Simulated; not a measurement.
Task: Species: Ac. Configuration: [Rn] 6d1 7s2 (the NIST ground configuration). All-electron calculation, Dirac Kohn-Sham, OLYP, spin-unpolarised, spherical densities, finite nucleus; open shells are shared between the two j in proportion to 2j + 1; Fermi nuclear charge, rms radius 5.6697 fm. Program: a radial shooting solver on a logarithmic mesh with Libxc functionals. Some entries of the table are withheld. Estimate them.

| orbital | occ. | eigenvalue (hartree) | <r^2> (bohr^2) | r(max) (bohr) |
|---|---|---|---|---|
| 1s1/2 | 2 | -3922.920 | 0.0002875 | 0.008618 |
| 2s1/2 | 2 | -723.8436 | 0.004257 | 0.05105 |
| 2p1/2 | 2 | -697.8190 | 0.002951 | 0.03672 |
| 2p3/2 | 4 | -578.4344 | 0.004119 | 0.04527 |
| 3s1/2 | 2 | -180.5448 | 0.02752 | 0.1439 |
| 3p1/2 | 2 | -168.6004 | 0.02479 | 0.1334 |
| 3p3/2 | 4 | -141.3326 | 0.03096 | 0.1504 |
| 3d3/2 | 4 | -121.9902 | 0.02333 | 0.1160 |
| 3d5/2 | 6 | -116.3565 | 0.02498 | 0.1205 |
| 4s1/2 | 2 | -44.86684 | 0.1288 | 0.3209 |
| 4p1/2 | 2 | -39.51890 | 0.1289 | 0.3171 |
| 4p3/2 | 4 | -32.52558 | 0.1574 | 0.3507 |
| 4d3/2 | 4 | -23.88531 | 0.1585 | 0.3391 |
| 4d5/2 | 6 | -22.58673 | 0.1677 | 0.3489 |
| 4f5/2 | 6 | (1) | 0.1660 | 0.2995 |
| 4f7/2 | 8 | (2) | 0.1709 | 0.3038 |
| 5s1/2 | 2 | -9.62851 | 0.5709 | 0.6749 |
| 5p1/2 | 2 | -7.60971 | 0.6271 | (3) |
| 5p3/2 | 4 | -6.03693 | 0.7681 | (4) |
| 5d3/2 | 4 | -3.08334 | 1.011 | 0.8428 |
| 5d5/2 | 6 | -2.85496 | 1.076 | 0.8673 |
| 6s1/2 | 2 | -1.48567 | 2.861 | 1.465 |
| 6p1/2 | 2 | -0.92470 | 3.651 | 1.611 |
| 6p3/2 | 4 | -0.67567 | 4.677 | 1.804 |
| 7s1/2 | 2 | -0.13345 | 21.84 | 3.775 |
| 6d3/2 | 0.4 | -0.08278 | 14.17 | 2.542 |
| 6d5/2 | 0.6 | -0.06838 | 16.33 | 2.673 |

Result: 
(1) 4f5/2 eigenvalue (hartree): -11.25089
(2) 4f7/2 eigenvalue (hartree): -10.92324
(3) 5p1/2 r(max) (bohr): 0.6972
(4) 5p3/2 r(max) (bohr): 0.7694

Time and hardware: the run behind this took 0.23 s (wall time) on one thread (processor not recorded).
